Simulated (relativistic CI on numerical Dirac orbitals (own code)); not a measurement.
# No58+: computed level list

Method of calculation: Dirac-Coulomb-Breit CI, KLI orbitals optimised for each configuration, model QED (radiative potential, 1s self-energy scaled to tabulated hydrogen-like ionisation energies), unscaled Slater integrals (own radial code, finite nucleus).

CI space (outside the closed core [Ar] 3d10): 4s²4p⁶4d⁸, 4s²4p⁶4d⁷4f, 4s²4p⁵4d⁹, 4s²4p⁵4d⁸4f, 4s4p⁶4d⁹, 4s4p⁶4d⁸4f, 4s²4p⁶4d⁷5s, 4s²4p⁶4d⁶4f5s, 4s²4p⁶4d⁷5p, 4s²4p⁵4d⁸5s, 4s²4p⁶4d⁷5f, 4s²4p⁶4d⁶5s5p, 4p⁶4d⁹4f, 4s²4p⁶4d⁷6p, 4s4p⁶4d⁸5p, 4p⁶4d⁹5p, 4p⁶4d¹⁰, 4p⁵4d¹⁰4f, 4p⁶4d⁹5s, 4p⁵4d¹⁰5s, 4p⁵4d⁹4f5s. Double excitations out of closed p, d and f shells are left out; levels of such configurations are missing from the list, as are those of other unlisted configurations, and high levels can miss mixing partners.

The lowest level is 4s²4p⁶4d⁸ ³F4, with 83 % of that term; Hund's rules for 4s²4p⁶4d⁸ give ³F with J = 4, in agreement.

| No. | Configuration | Term | J | E (cm⁻¹) | % | Next component (%) | Landé g | Lifetime (s) |
| --- | --- | --- | --- | --- | --- | --- | --- | --- |
| 1 | 4s²4p⁶4d⁸ | ³F | 4 | 0 | 83 | 16 ¹G | 1.199 |  |
| 2 | 4s²4p⁶4d⁸ | ¹D | 2 | 47088 | 48 | 43 ³P | 1.181 | 2.53e+01 |
| 3 | 4s²4p⁶4d⁸ | ¹S | 0 | 162214 | 54 | 46 ³P |  | 6.84e-02 |
| 4 | 4s²4p⁶4d⁸ | ³F | 3 | 750247 | 100 |  | 1.073 | 1.03e-07 |
| 5 | 4s²4p⁶4d⁸ | ³P | 2 | 800874 | 51 | 28 ³F | 1.150 | 1.79e-07 |
| 6 | 4s²4p⁶4d⁸ | ³P | 1 | 824236 | 100 |  | 1.492 | 1.45e-07 |
| 7 | 4s²4p⁶4d⁸ | ¹G | 4 | 825424 | 83 | 16 ³F | 1.031 | 3.87e-07 |
| 8 | 4s²4p⁶4d⁸ | ³F | 2 | 1539786 | 64 | 30 ¹D | 0.805 | 6.79e-08 |
| 9 | 4s²4p⁶4d⁸ | ³P | 0 | 1669855 | 54 | 46 ¹S |  | 5.72e-08 |
| 10 | 4s²4p⁶4d⁷4f | ³G° | 4 | 2633288 | 29 | 15 ⁵F° | 1.116 | 2.19e-10 |
| 11 | 4s²4p⁶4d⁷4f | ⁵G° | 5 | 2653590 | 25 | 22 ³G° | 1.147 | 5.28e-10 |
| 12 | 4s²4p⁶4d⁷4f | ³F° | 3 | 2663864 | 22 | 18 ⁵D° | 1.230 | 7.56e-11 |
| 13 | 4s²4p⁶4d⁷4f | ³P° | 2 | 2668173 | 26 | 23 ⁵P° | 1.528 | 4.23e-10 |
| 14 | 4s²4p⁶4d⁷4f | ³F° | 2 | 2680541 | 45 | 24 ³D° | 0.895 | 1.23e-10 |
| 15 | 4s²4p⁶4d⁷4f | ³H° | 6 | 2681887 | 25 | 21 ³I° | 1.109 | 3.35e-04 |
| 16 | 4s²4p⁶4d⁷4f | ³I° | 7 | 2687020 | 33 | 21 ³K° | 1.079 | 3.77e-02 |
| 17 | 4s²4p⁶4d⁷4f | ³D° | 1 | 2701843 | 61 | 12 ⁵D° | 0.711 | 9.80e-11 |
| 18 | 4s²4p⁶4d⁷4f | ³G° | 4 | 2715619 | 30 | 21 ¹G° | 1.040 | 1.30e-08 |
| 19 | 4s²4p⁶4d⁷4f | ³G° | 3 | 2733527 | 30 | 30 ³F° | 1.001 | 2.42e-09 |
| 20 | 4s²4p⁶4d⁷4f | ³P° | 0 | 2759996 | 62 | 30 ⁵D° |  | 7.07e-09 |
| 21 | 4s²4p⁶4d⁷4f | ³F° | 3 | 2795323 | 33 | 18 ³G° | 1.043 | 2.02e-09 |
| 22 | 4s²4p⁶4d⁷4f | ³H° | 5 | 2801491 | 26 | 21 ¹H° | 1.045 | 4.27e-09 |
| 23 | 4s²4p⁶4d⁷4f | ³P° | 1 | 2813224 | 34 | 29 ³D° | 1.022 | 2.82e-10 |
| 24 | 4s²4p⁶4d⁷4f | ³G° | 4 | 2824874 | 28 | 22 ³H° | 1.033 | 6.98e-09 |
| 25 | 4s²4p⁶4d⁷4f | ³D° | 2 | 2825325 | 31 | 24 ³F° | 1.012 | 6.57e-10 |
| 26 | 4s²4p⁶4d⁷4f | ³H° | 6 | 2879478 | 46 | 30 ⁵G° | 1.170 | 2.48e-06 |
| 27 | 4s²4p⁶4d⁷4f | ⁵I° | 8 | 2890827 | 52 | 40 ³K° | 1.173 | 9.44e-06 |
| 28 | 4s²4p⁶4d⁷4f | ³D° | 2 | 2908588 | 32 | 23 ¹D° | 1.167 | 1.01e-09 |
| 29 | 4s²4p⁶4d⁷4f | ³I° | 7 | 2913195 | 43 | 41 ⁵H° | 1.171 | 6.46e-06 |
| 30 | 4s²4p⁶4d⁷4f | ³D° | 3 | 2917204 | 30 | 19 ³F° | 1.188 | 3.48e-11 |

Energies count from the lowest computed level; ° marks odd parity; lifetimes are radiative, by E1, M1, E2, M2, E3 decay to levels of this space only.

The mean weight of the leading LS term, summed over parents, in these 30 levels is 46 %, and that of the leading jj configuration (from the same eigenvectors) 98 %, so jj coupling describes them better and the LS labels are nominal.

At this charge energies of transitions that change n are usually good to better than 1 %, and those within a shell (Δn = 0) to a few per cent.

LS names give the leading component of a level, which can be under half, so a name can repeat, a term be missing and a line seem to break the LS rules.

The calculation behind this took 3.4 s of wall time on one thread of Arm Neoverse V1. The host was shared, so the time is rough.
